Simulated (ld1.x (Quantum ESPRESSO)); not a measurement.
# PBE RRKJ dataset for O, non-relativistic all-electron reference.

* Element: O
* Generator: ld1.x (Quantum ESPRESSO) 7.5
* Type: norm-conserving RRKJ (Kleinman–Bylander form)
* Functional: PBE
* Relativity: non-relativistic
* Frozen core: [He]
* Valence charge: 6
* Reference configuration: 2s2 2p4
* Partial waves: 2s (bound): rc 0.60 bohr; 2p (bound): rc 1.75 bohr; 3d channel at 0.35 Ry: rc 1.75 bohr
* Local potential: the d channel
* Core correction: a·sin(br)/r model core, default radius (core density twice the valence density)

All-electron outer shells of the reference configuration (PBE, non-relativistic, ld1.x):

| shell | level (eV) | outermost node (bohr) | outermost maximum (bohr) |
| --- | --- | --- | --- |
| 2s | -23.91 | 0.28 | 0.87 |
| 2p | -9.04 | – | 0.82 |

Problem. Does this generation succeed?

Solution. No. ld1.x (Quantum ESPRESSO) 7.5 stopped with "compute_chi: n is too large": the Bessel-function wave could not be built (negative determinant in compute_phi), and the routine for χ then failed on it.

Time and hardware: the calculation behind this lasted 0.08 s of wall time on one thread (processor not recorded).
